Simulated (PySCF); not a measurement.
Match each property card to its molecule.

Structures:
1. `C1CO[SiH2]OC1`
2. `C[Si](C)(C)Oc1ccsc1`
3. `C=CB(F)F`
4. `FC1=C[Se]C=C1`

Card P (geometry PBE0-D3(BJ)/def2-SVP):
- Rotational constants A, B, C: 6.508, 1.666, 1.326 GHz
- Static isotropic polarisability (PBE0/def2-SVPD): 68.9 au
- Lowest singlet excitation (TDDFT PBE0/def2-SVPD): 5.18 eV (240 nm, f = 0.002)
- Largest of the computed one-bond spin–spin couplings (means over like bonds) (B3LYP/pcJ-1 (pcSseg-1 on Se)): 19F–13C -329.0, 13C–1H +201.1, 13C–1H +200.2, 13C–1H +178.6, 13C–13C +92.1, 13C–13C +79.4, 13C–13C +76.8 Hz
- Dipole moment (PBE0/def2-SVPD): 1.32 D
- Isotropic shieldings of nuclei other than C and H, by class (GIAO PBE0/pcSseg-1): 300 (1 F), 1253 (1 Se) ppm
- Point group: Cs

Card Q (geometry PBE0-D3(BJ)/def2-SVP):
* Rotational constants A, B, C: 2.228, 0.501, 0.472 GHz
* Static isotropic polarisability (CAM-B3LYP/def2-SVPD): 127.8 au
* Isotropic shieldings of nuclei other than C and H, by class (GIAO PBE0/pcSseg-1): 218 (1 O), 327 (1 Si), 324 (1 S) ppm
* Strongest line among the 10 lowest singlet transitions (TDDFT CAM-B3LYP/def2-SVPD): S9 at 6.89 eV (180 nm, f = 0.169)
* Vertical ionisation energy (ΔSCF CAM-B3LYP/def2-SVPD): 8.03 eV

Card R (geometry PBE0-D3(BJ)/def2-SVP):
- Rotational constants A, B, C: 9.659, 3.845, 2.750 GHz
- Static isotropic polarisability (CAM-B3LYP/def2-SVPD): 38.9 au
- Core binding energies (ΔSCF SCAN, pcX-2 on the ionised atom, pcseg-1 elsewhere, spin-free X2C): B1s 199.3, C1s 290.9, C1s 291.3, F1s 693.4 (×2) eV
- Lowest singlet excitation (TDDFT CAM-B3LYP/def2-SVPD): 6.72 eV (184 nm, f = 0.001)
- HOMO energy (CAM-B3LYP/def2-SVPD): -10.00 eV
- Point group: Cs

Card S (geometry PBE0-D3(BJ)/def2-SVP):
- Rotational constants A, B, C: 4.217, 3.380, 2.056 GHz
- Static isotropic polarisability (B3LYP/def2-SVPD): 66.0 au
- Lowest singlet excitation (TDDFT B3LYP/def2-SVPD): 7.04 eV (176 nm, f = 0.002)
- Isotropic shieldings of nuclei other than C and H, by class (GIAO KT2/pcSseg-2): 260 (2 O), 377 (1 Si) ppm
- HOMO energy (B3LYP/def2-SVPD): -7.78 eV
- Lowest triplet excitation (Tamm–Dancoff) (TDA B3LYP/def2-SVPD): 6.74 eV
- 13C chemical shifts (computed TMS as zero) by class (GIAO KT2/pcSseg-2): 70.9 (2 C), 38.1 (1 C) ppm

Each SMILES stands for a single optimised conformer of the isolated species, non-relativistic unless stated; the electronic structure was computed with PySCF and density fitting. NMR classes are plain means over equivalent atoms (diastereotopic ones count apart unless rotation or inversion swaps them), as if these changed places fast.

Which card belongs to which structure?

P = 4, Q = 2, R = 3, S = 1. What ties each card to its structure:
- 1 (card S), C3H8O2Si, monoisotopic mass 104.0 u, 6 heavy atoms: 3 C in 2 classes; the least shielded carbon (70.9 ppm) is an sp3 carbon bound to oxygen; an asymmetric top with C = 2.056 GHz; polarisability 66.0 au for 56 electrons.
- 2 (card Q), C7H12OSSi, monoisotopic mass 172.0 u, 10 heavy atoms: an asymmetric top with C = 0.472 GHz, the lowest such constant on the cards; polarisability 127.8 au for 92 electrons.
- 3 (card R), C2H3BF2, monoisotopic mass 76.0 u, 5 heavy atoms: core lines of B, C and F; an asymmetric top with C = 2.750 GHz, the highest such constant on the cards; polarisability 38.9 au for 38 electrons.
- 4 (card P), C4H3FSe, monoisotopic mass 149.9 u, 6 heavy atoms: an asymmetric top with C = 1.326 GHz; polarisability 68.9 au for 70 electrons; dipole 1.32 D.

Run times: 13 timed runs behind this (inputs of 8 to 22 atoms) took 17 s to 6.2 min of wall time each (median 47 s), on one thread of various AMD EPYC, Arm Neoverse and Intel Xeon processors (where recorded). For example: PBE0/pcSseg-1 NMR shielding (2 runs, 9 to 22 atoms), 18 to 61 s each; PBE0-D3(BJ)/def2-SVP geometry optimisation (4 runs, 8 to 22 atoms), 23 s to 4.9 min each; KT2/pcSseg-2 NMR shielding (14 atoms), 47 s; TDDFT B3LYP/def2-SVPD (14 atoms), 70 s; TDDFT PBE0/def2-SVPD (9 atoms), 81 s; TDDFT CAM-B3LYP/def2-SVPD (2 runs, 8 to 22 atoms), 26 s to 6.2 min each. Each time covers all that its run computed. Some hosts were shared with other jobs.
